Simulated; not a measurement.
# A relaxation, step by step

C2H9NSi, singlet, PBE0-D4/def2-TZVP. Settings:

```yaml
hamiltonian: {xc: pbe0, dispersion: d4}
relax: {f_tol: 0.005, max_steps: 200}
```

Start, a step off a saddle point along its unstable mode:

```xyz
13
angstrom
Si 0.6615 0.5288 1.1838
N 0.1315 -0.2833 -0.2122
C -0.7696 -1.4032 -0.2277
C 0.0778 0.7511 -1.1733
H 0.1756 1.9087 -0.2932
H -0.5512 1.3091 1.6769
H 1.9190 1.3349 1.2515
H 0.9189 -0.5621 2.1092
H -1.0890 -1.6295 0.7799
H -0.2441 -2.3010 -0.6235
H -1.6694 -1.2507 -0.8557
H 1.0855 1.0404 -1.6045
H -0.6466 0.5569 -2.0110
```

| step | energy less the last (meV) | largest force component (eV/Å) |
| --- | --- | --- |
| 1 | 2190.8 | 2.578 |
| 2 | 1068.1 | 2.734 |
| 3 | 552.2 | 2.117 |
| 4 | 285.3 | 0.741 |
| 5 | 204.3 | 0.331 |
| 6 | 132.5 | 0.284 |
| 7 | 69.7 | 0.174 |
| 8 | 34.7 | 0.102 |
| 9 (rejected trial) | 35.0 | 0.385 |
| 10 | 26.0 | 0.074 |
| 11 (rejected trial) | 26.3 | 0.305 |
| 12 | 21.5 | 0.060 |
| 13 | 17.4 | 0.047 |
| 14 | 12.5 | 0.064 |
| 15 | 8.5 | 0.200 |
| 16 | 5.5 | 0.149 |
| 17 | 1.3 | 0.017 |
| 18 | 0.2 | 0.024 |
| 19 | 0.1 | 0.014 |
| 20 | 0.0 | 0.007 |
| 21 | 0.0 | 0.001 |

Step 17, positions (Å) and forces (eV/Å):

```
atom       x       y       z      Fx      Fy      Fz
 Si1   0.445   0.537   1.478   0.000   0.003   0.011
  N2   0.149  -0.102  -0.088   0.010  -0.007  -0.002
  C3  -0.589  -1.325  -0.281  -0.008  -0.004   0.011
  C4   0.165   0.754  -1.247   0.001   0.017  -0.005
  H5   0.780   1.638  -1.063   0.003  -0.004  -0.003
  H6  -0.669   1.352   2.059  -0.001  -0.008   0.000
  H7   1.636   1.425   1.402  -0.009   0.000  -0.002
  H8   0.686  -0.608   2.396   0.004   0.006  -0.007
  H9  -0.529  -1.952   0.610   0.000  -0.002  -0.001
 H10  -0.171  -1.896  -1.120   0.000  -0.001  -0.003
 H11  -1.653  -1.149  -0.501  -0.004   0.002   0.002
 H12   0.590   0.227  -2.110   0.003  -0.005   0.000
 H13  -0.841   1.098  -1.534   0.000   0.002   0.000
```

Last step (21):

| atom | x (Å) | y (Å) | z (Å) |
| --- | --- | --- | --- |
| Si1 | 0.4383 | 0.5333 | 1.4788 |
| N2 | 0.1643 | -0.1066 | -0.0913 |
| C3 | -0.6024 | -1.3139 | -0.2763 |
| C4 | 0.1893 | 0.7467 | -1.2535 |
| H5 | 0.8311 | 1.6131 | -1.0780 |
| H6 | -0.7185 | 1.2681 | 2.0819 |
| H7 | 1.5713 | 1.4920 | 1.3912 |
| H8 | 0.7608 | -0.6004 | 2.3850 |
| H9 | -0.5374 | -1.9479 | 0.6109 |
| H10 | -0.2120 | -1.8889 | -1.1253 |
| H11 | -1.6673 | -1.1164 | -0.4734 |
| H12 | 0.5917 | 0.2042 | -2.1181 |
| H13 | -0.8094 | 1.1169 | -1.5318 |

The run took about 55 s on 4 CPU threads of an Arm Neoverse V1 (shared host).
